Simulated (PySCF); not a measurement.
# Rf⁶⁶⁺: ionisation energy

Rf⁶⁶⁺ [Kr] 4d2 [4d3/2^2, M_J = 2] → Rf⁶⁷⁺ [Kr] 4d1 [4d3/2^1, M_J = 3/2], as a difference of total energies. Computed with PySCF 2.14 in an even-tempered Gaussian basis (15 s from 13 bohr⁻², ratio 2.8; 14 p from 17 bohr⁻², ratio 2.8; 9 d from 17 bohr⁻², ratio 2.8; 3 f from 60 bohr⁻², ratio 3), with the two-component X2C-1e Hamiltonian. Correlated levels: [Ar] 3d10 frozen; the 88 highest virtual spinors dropped. "Screened" scales the spin-orbit matrix elements by Boettger's factors to mimic the two-electron term; Breit and QED terms are absent.

| method | ionisation energy (eV) |
| --- | --- |
| GHF (spin-free) | 4608.9 |
| GMP2 (spin-free) | 4608.5 |
| GHF (screened spin-orbit) | 4671.7 |
| GMP2 (screened spin-orbit) | 4671.7 |

Breit and QED terms and the two-electron picture change are absent.

The spin-free rows relax to the high-spin LS determinant and lack the spin-orbit shift.

The labels give the starting determinants; with spin-orbit coupling the two ends relaxed to ⟨J²⟩ = 6.00, ⟨L²⟩ = 10.33, ⟨S²⟩ = 1.85 and ⟨J²⟩ = 3.75, ⟨L²⟩ = 6.39, ⟨S²⟩ = 1.14.

For comparison: 4670 ± 40 eV (theoretical estimate listed by NIST; NIST Atomic Spectra Database, ionization energies).
